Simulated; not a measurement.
Calculation: PBE-D3(BJ)/def2-TZVP. No frequencies were computed at this level.

Input:
```yaml
crystal:
  periodic: [false, false, false]
  atoms:
    - { symbol: N, position_ang: [0.902584, 1.995713, -0.577751] }
    - { symbol: Si, position_ang: [0.402226, 0.54047, -0.067257] }
    - { symbol: N, position_ang: [1.679108, -0.596676, 0.017953] }
    - { symbol: Si, position_ang: [-1.499945, -0.535489, 0.652669] }
    - { symbol: H, position_ang: [0.29822, 2.804223, -0.583615] }
    - { symbol: H, position_ang: [2.599291, -0.323734, -0.280742] }
    - { symbol: H, position_ang: [1.536399, -1.588861, -0.060653] }
    - { symbol: H, position_ang: [-2.001551, -1.514427, -0.327344] }
    - { symbol: H, position_ang: [-2.564739, 0.460128, 0.837976] }
    - { symbol: H, position_ang: [-1.35159, -1.241345, 1.934913] }
basis:
  gaussian: { orbitals: def2-tzvp }
hamiltonian:
  xc: pbe
  dispersion: d3bj
relax:
  max_steps: 150
```

Output:

```
[...]
these checks for a lower state are left out or cut short: starts, cluster_reference, orbital_swaps, neighbouring_geometries, increment
1078 factors; their error is unknown
mean field -18823.14119755 eV, -691.7376802265 hartree, gradient 1.1e-5 eV, S^2 0.000000; 0 other end points of the search recorded, 0 dependent functions left out
reference -18823.14124226 eV, -691.7376818696 hartree; 24, 24 occupied and 148, 148 virtual orbitals, 1078 factors
relax step  19: F+E_penalty+E_count = -18823.36749717 eV  Δ(F+E_penalty+E_count) = -3.644e-4 eV  max|allowed force component| = 3.534e-2 eV/Å  Δτ_max = 0.0113 Å  (33 SCF iters, accepted)
these checks for a lower state are left out or cut short: starts, cluster_reference, orbital_swaps, neighbouring_geometries, increment
1078 factors; their error is unknown
mean field -18823.14170299 eV, -691.7376988013 hartree, gradient 1.1e-5 eV, S^2 0.000000; 0 other end points of the search recorded, 0 dependent functions left out
reference -18823.14174783 eV, -691.7377004489 hartree; 24, 24 occupied and 148, 148 virtual orbitals, 1078 factors
relax step  20: F+E_penalty+E_count = -18823.36804372 eV  Δ(F+E_penalty+E_count) = -5.466e-4 eV  max|allowed force component| = 1.640e-2 eV/Å  Δτ_max = 0.0540 Å  (31 SCF iters, accepted)
these checks for a lower state are left out or cut short: starts, cluster_reference, orbital_swaps, neighbouring_geometries, increment
1078 factors; their error is unknown
mean field evaluation 160: about -18823.1398 eV, gradient 1.5e-5 eV
mean field -18823.13982087 eV, -691.7376296344 hartree, gradient 1.5e-5 eV, S^2 0.000000; 0 other end points of the search recorded, 0 dependent functions left out
reference -18823.13986602 eV, -691.7376312940 hartree; 24, 24 occupied and 148, 148 virtual orbitals, 1078 factors
relax step  21: F+E_penalty+E_count = -18823.36620031 eV  Δ(F+E_penalty+E_count) = +1.843e-3 eV  max|allowed force component| = 1.487e-1 eV/Å  Δτ_max = 0.1696 Å  (31 SCF iters, rejected (line search))
these checks for a lower state are left out or cut short: starts, cluster_reference, orbital_swaps, neighbouring_geometries, increment
1078 factors; their error is unknown
mean field -18823.13551554 eV, -691.7374714164 hartree, gradient 1.1e-5 eV, S^2 0.000000; 0 other end points of the search recorded, 0 dependent functions left out
reference -18823.13556041 eV, -691.7374730657 hartree; 24, 24 occupied and 148, 148 virtual orbitals, 1078 factors
relax step  22: F+E_penalty+E_count = -18823.36148414 eV  Δ(F+E_penalty+E_count) = +6.560e-3 eV  max|allowed force component| = 5.107e-1 eV/Å  Δτ_max = 0.0170 Å  (33 SCF iters, rejected (line search))
these checks for a lower state are left out or cut short: starts, cluster_reference, orbital_swaps, neighbouring_geometries, increment
1078 factors; their error is unknown
mean field -18823.14177435 eV, -691.7377014237 hartree, gradient 1.1e-5 eV, S^2 0.000000; 0 other end points of the search recorded, 0 dependent functions left out
reference -18823.14181920 eV, -691.7377030718 hartree; 24, 24 occupied and 148, 148 virtual orbitals, 1078 factors
relax step  23: F+E_penalty+E_count = -18823.36812204 eV  Δ(F+E_penalty+E_count) = -7.833e-5 eV  max|allowed force component| = 4.153e-3 eV/Å  Δτ_max = 0.0083 Å  (33 SCF iters, accepted)
these checks for a lower state are left out or cut short: starts, cluster_reference, orbital_swaps, neighbouring_geometries, increment
1078 factors; their error is unknown
mean field -18823.14226078 eV, -691.7377192997 hartree, gradient 2.6e-5 eV, S^2 0.000000; 0 other end points of the search recorded, 0 dependent functions left out
reference -18823.14230580 eV, -691.7377209542 hartree; 24, 24 occupied and 148, 148 virtual orbitals, 1078 factors
relax step  24: F+E_penalty+E_count = -18823.36857174 eV  Δ(F+E_penalty+E_count) = -4.497e-4 eV  max|allowed force component| = 2.797e-2 eV/Å  Δτ_max = 0.0859 Å  (30 SCF iters, accepted)
these checks for a lower state are left out or cut short: starts, cluster_reference, orbital_swaps, neighbouring_geometries, increment
1078 factors; their error is unknown
mean field -18823.14120181 eV, -691.7376803833 hartree, gradient 1.2e-5 eV, S^2 0.000000; 0 other end points of the search recorded, 0 dependent functions left out
reference -18823.14124700 eV, -691.7376820440 hartree; 24, 24 occupied and 148, 148 virtual orbitals, 1078 factors
relax step  25: F+E_penalty+E_count = -18823.36767658 eV  Δ(F+E_penalty+E_count) = +8.952e-4 eV  max|allowed force component| = 1.049e-1 eV/Å  Δτ_max = 0.1090 Å  (31 SCF iters, rejected (line search))
these checks for a lower state are left out or cut short: starts, cluster_reference, orbital_swaps, neighbouring_geometries, increment
1078 factors; their error is unknown
mean field evaluation 192: about -18823.1424 eV, gradient 6.9e-5 eV
mean field -18823.14238169 eV, -691.7377237429 hartree, gradient 1.1e-5 eV, S^2 0.000000; 0 other end points of the search recorded, 0 dependent functions left out
reference -18823.14242675 eV, -691.7377253989 hartree; 24, 24 occupied and 148, 148 virtual orbitals, 1078 factors
relax step  26: F+E_penalty+E_count = -18823.36882966 eV  Δ(F+E_penalty+E_count) = -2.579e-4 eV  max|allowed force component| = 1.859e-2 eV/Å  Δτ_max = 0.0286 Å  (32 SCF iters, accepted)
these checks for a lower state are left out or cut short: starts, cluster_reference, orbital_swaps, neighbouring_geometries, increment
1078 factors; their error is unknown
mean field -18823.14258994 eV, -691.7377313960 hartree, gradient 1.1e-5 eV, S^2 0.000000; 0 other end points of the search recorded, 0 dependent functions left out
reference -18823.14263509 eV, -691.7377330554 hartree; 24, 24 occupied and 148, 148 virtual orbitals, 1078 factors
relax step  27: F+E_penalty+E_count = -18823.36906509 eV  Δ(F+E_penalty+E_count) = -2.354e-4 eV  max|allowed force component| = 3.053e-2 eV/Å  Δτ_max = 0.0683 Å  (31 SCF iters, accepted)
these checks for a lower state are left out or cut short: starts, cluster_reference, orbital_swaps, neighbouring_geometries, increment
1078 factors; their error is unknown
mean field -18823.14272274 eV, -691.7377362763 hartree, gradient 1.1e-5 eV, S^2 0.000000; 0 other end points of the search recorded, 0 dependent functions left out
reference -18823.14276791 eV, -691.7377379362 hartree; 24, 24 occupied and 148, 148 virtual orbitals, 1078 factors
relax step  28: F+E_penalty+E_count = -18823.36919552 eV  Δ(F+E_penalty+E_count) = -1.304e-4 eV  max|allowed force component| = 3.031e-2 eV/Å  Δτ_max = 0.0185 Å  (32 SCF iters, accepted)
these checks for a lower state are left out or cut short: starts, cluster_reference, orbital_swaps, neighbouring_geometries, increment
1078 factors; their error is unknown
mean field -18823.14301003 eV, -691.7377468340 hartree, gradient 1.1e-5 eV, S^2 0.000000; 0 other end points of the search recorded, 0 dependent functions left out
reference -18823.14305524 eV, -691.7377484954 hartree; 24, 24 occupied and 148, 148 virtual orbitals, 1078 factors
relax step  29: F+E_penalty+E_count = -18823.36948377 eV  Δ(F+E_penalty+E_count) = -2.883e-4 eV  max|allowed force component| = 2.561e-2 eV/Å  Δτ_max = 0.0577 Å  (31 SCF iters, accepted)
these checks for a lower state are left out or cut short: starts, cluster_reference, orbital_swaps, neighbouring_geometries, increment
1078 factors; their error is unknown
mean field -18823.14277567 eV, -691.7377382215 hartree, gradient 2.4e-5 eV, S^2 0.000000; 0 other end points of the search recorded, 0 dependent functions left out
reference -18823.14282102 eV, -691.7377398881 hartree; 24, 24 occupied and 148, 148 virtual orbitals, 1078 factors
relax step  30: F+E_penalty+E_count = -18823.36922296 eV  Δ(F+E_penalty+E_count) = +2.608e-4 eV  max|allowed force component| = 5.586e-2 eV/Å  Δτ_max = 0.1031 Å  (30 SCF iters, rejected (line search))
these checks for a lower state are left out or cut short: starts, cluster_reference, orbital_swaps, neighbouring_geometries, increment
1078 factors; their error is unknown
mean field evaluation 224: about -18823.1520 eV, gradient 1.7e0 eV
mean field -18823.14324048 eV, -691.7377553030 hartree, gradient 1.1e-5 eV, S^2 0.000000; 0 other end points of the search recorded, 0 dependent functions left out
reference -18823.14328574 eV, -691.7377569661 hartree; 24, 24 occupied and 148, 148 virtual orbitals, 1078 factors
relax step  31: F+E_penalty+E_count = -18823.36969954 eV  Δ(F+E_penalty+E_count) = -2.158e-4 eV  max|allowed force component| = 1.608e-2 eV/Å  Δτ_max = 0.0494 Å  (31 SCF iters, accepted)
these checks for a lower state are left out or cut short: starts, cluster_reference, orbital_swaps, neighbouring_geometries, increment
1078 factors; their error is unknown
mean field -18823.14304972 eV, -691.7377482925 hartree, gradient 1.1e-5 eV, S^2 0.000000; 0 other end points of the search recorded, 0 dependent functions left out
reference -18823.14309514 eV, -691.7377499619 hartree; 24, 24 occupied and 148, 148 virtual orbitals, 1078 factors
relax step  32: F+E_penalty+E_count = -18823.36954906 eV  Δ(F+E_penalty+E_count) = +1.505e-4 eV  max|allowed force component| = 5.019e-2 eV/Å  Δτ_max = 0.0975 Å  (31 SCF iters, rejected (line search))
these checks for a lower state are left out or cut short: starts, cluster_reference, orbital_swaps, neighbouring_geometries, increment
1078 factors; their error is unknown
mean field -18823.14338137 eV, -691.7377604806 hartree, gradient 1.1e-5 eV, S^2 0.000000; 0 other end points of the search recorded, 0 dependent functions left out
reference -18823.14342669 eV, -691.7377621459 hartree; 24, 24 occupied and 148, 148 virtual orbitals, 1078 factors
relax step  33: F+E_penalty+E_count = -18823.36984495 eV  Δ(F+E_penalty+E_count) = -1.454e-4 eV  max|allowed force component| = 1.423e-2 eV/Å  Δτ_max = 0.0438 Å  (31 SCF iters, accepted)
these checks for a lower state are left out or cut short: starts, cluster_reference, orbital_swaps, neighbouring_geometries, increment
1078 factors; their error is unknown
mean field -18823.14338049 eV, -691.7377604483 hartree, gradient 1.1e-5 eV, S^2 0.000000; 0 other end points of the search recorded, 0 dependent functions left out
reference -18823.14342590 eV, -691.7377621171 hartree; 24, 24 occupied and 148, 148 virtual orbitals, 1078 factors
relax step  34: F+E_penalty+E_count = -18823.36985078 eV  Δ(F+E_penalty+E_count) = -5.828e-6 eV  max|allowed force component| = 2.484e-2 eV/Å  Δτ_max = 0.0491 Å  (31 SCF iters, accepted)
these checks for a lower state are left out or cut short: starts, cluster_reference, orbital_swaps, neighbouring_geometries, increment
1078 factors; their error is unknown
mean field evaluation 256: about -18823.1434 eV, gradient 3.7e-3 eV
mean field -18823.14344898 eV, -691.7377629651 hartree, gradient 1.1e-5 eV, S^2 0.000000; 0 other end points of the search recorded, 0 dependent functions left out
reference -18823.14349436 eV, -691.7377646326 hartree; 24, 24 occupied and 148, 148 virtual orbitals, 1078 factors
relax step  35: F+E_penalty+E_count = -18823.36990687 eV  Δ(F+E_penalty+E_count) = -5.609e-5 eV  max|allowed force component| = 1.493e-2 eV/Å  Δτ_max = 0.0119 Å  (33 SCF iters, accepted)
these checks for a lower state are left out or cut short: starts, cluster_reference, orbital_swaps, neighbouring_geometries, increment
1078 factors; their error is unknown
mean field -18823.14345673 eV, -691.7377632500 hartree, gradient 1.5e-5 eV, S^2 0.000000; 0 other end points of the search recorded, 0 dependent functions left out
reference -18823.14350211 eV, -691.7377649177 hartree; 24, 24 occupied and 148, 148 virtual orbitals, 1078 factors
relax step  36: F+E_penalty+E_count = -18823.36993144 eV  Δ(F+E_penalty+E_count) = -2.457e-5 eV  max|allowed force component| = 8.039e-3 eV/Å  Δτ_max = 0.0015 Å  (23 SCF iters, accepted)
these checks for a lower state are left out or cut short: starts, cluster_reference, orbital_swaps, neighbouring_geometries, increment
1078 factors; their error is unknown
mean field -18823.14347536 eV, -691.7377639344 hartree, gradient 1.1e-5 eV, S^2 0.000000; 0 other end points of the search recorded, 0 dependent functions left out
reference -18823.14352076 eV, -691.7377656031 hartree; 24, 24 occupied and 148, 148 virtual orbitals, 1078 factors
relax step  37: F+E_penalty+E_count = -18823.36995852 eV  Δ(F+E_penalty+E_count) = -2.707e-5 eV  max|allowed force component| = 3.665e-3 eV/Å  Δτ_max = 0.0147 Å  (33 SCF iters, accepted)
1078 factors; their error is unknown
mean field evaluation 288: about -18823.1435 eV, gradient 2.2e-3 eV
mean field -18823.14347536 eV, -691.7377639344 hartree, gradient 5.8e-5 eV, S^2 0.000000; 1 other end points of the search recorded, 0 dependent functions left out
reference -18823.14352076 eV, -691.7377656031 hartree; 24, 24 occupied and 148, 148 virtual orbitals, 1078 factors
Total energy: -18823.37000393 eV, -691.7460887058 hartree
Atom 0 at     0.786321     1.940991    -0.786607 Å, force     0.001286     0.001129    -0.000751 eV/Å
Atom 1 at     0.468275     0.504438    -0.123671 Å, force     0.002352    -0.000934    -0.001264 eV/Å
Atom 2 at     1.763388    -0.575656     0.093987 Å, force    -0.003664     0.000496     0.001576 eV/Å
Atom 3 at    -1.525586    -0.503891     0.617915 Å, force     0.000166     0.002044     0.001067 eV/Å
Atom 4 at     0.023748     2.602720    -0.931619 Å, force    -0.000126    -0.001514     0.000797 eV/Å
Atom 5 at     2.715537    -0.345315    -0.175018 Å, force    -0.000499     0.001557    -0.000444 eV/Å
Atom 6 at     1.664707    -1.481930     0.535428 Å, force     0.001855    -0.001035     0.000105 eV/Å
Atom 7 at    -2.361704    -0.878562    -0.563951 Å, force    -0.001435    -0.000880    -0.000320 eV/Å
Atom 8 at    -2.285408     0.473042     1.455078 Å, force    -0.000149     0.000202     0.000113 eV/Å
Atom 9 at    -1.249277    -1.735835     1.424606 Å, force     0.000215    -0.001065    -0.000879 eV/Å
Dipole moment:    -0.080131    -0.556575     0.259430 e Å
```

Cost: around 3 core-minutes (rough).
